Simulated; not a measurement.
Results of a calculation; reference values are marked as such.
Task: The table gives one normalised radial function P(r) = r R(r) (large component) of Db2+ in [Rn] 5f14 6d2 7s1 (r in bohr). Code: a radial shooting solver on a logarithmic mesh with Libxc functionals. Model: Dirac Kohn-Sham, RPBE, spin-unpolarised, spherical densities, point nucleus; open shells are shared between the two j in proportion to 2j + 1.

r            P
0.0007603   0.0000
0.001039    0.0000
0.001419    0.0000
0.001939    0.0000
0.002648    0.0000
0.003618    0.0000
0.004943    0.0000
0.006753    0.0001
0.009226    0.0002
0.0126      0.0007
0.01722     0.0021
0.02352     0.0061
0.03214     0.0169
0.0439      0.0438
0.05998     0.1038
0.08194     0.2189
0.1119      0.3945
0.1529      0.5745
0.2089      0.6081
0.2854      0.3205
0.3868     -0.2667
0.5285     -0.8881
0.722      -1.1466
0.9863     -0.9744
1.347      -0.6125
1.841      -0.2933
2.515      -0.1045
3.436      -0.0254
4.694      -0.0037
6.412      -0.0003
8.76       0.0000

Which n and l does it have? It may be an empty orbital.

Result: n = 5, l = 3: the number of nodes gives n - l - 1 = 1, the rise at small r points to l (this Dirac orbital starts as r^gamma with gamma = sqrt((l + 1)^2 - (Z/c)^2) = 3.93; the j = 7/2 orbital of l + 1 starts with the same power, but with a smaller coefficient, and then steepens), and the extent must fit the shell. The curve is that of 5f7/2; the two j differ most near the nucleus, where j = l - 1/2 has the larger amplitude, and in heavy atoms j = l - 1/2 is also the more compact. 5f7/2: eigenvalue -38.980 eV, 1 radial node at r = 0.341 bohr, <r> = 0.913 bohr, 90 % of the charge inside 1.42 bohr.

Timing: the calculation behind this took 0.23 s of wall time on one thread (processor not recorded).
